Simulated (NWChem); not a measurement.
```tsv
	SMILES	formula	geometry optimised at
A	[OH][Ga]([OH])[I]	GaH2O2I	PBE-D3(BJ)/def2-SVP
B	[NH]=[W](=[O])([OH])[F]	WNH2O2F	PBE-D3(BJ)/def2-SVP
C	Br/C(F)=C/Cl	C2HBrClF	PBE-D3(BJ)/def2-SVP
D	FC1=C(Cl)CC1	C4H4ClF	PBE-D3(BJ)/def2-SVP
```

### Question
Rank by dipole moment, lowest first, as NWChem gives it at PBE/def2-SVP; def2 core potentials past Kr. Flexible species stand in one conformer each, which need not be the lowest.

### Answer
C (1.11 D), A (1.52 D), D (1.88 D), B (3.13 D)
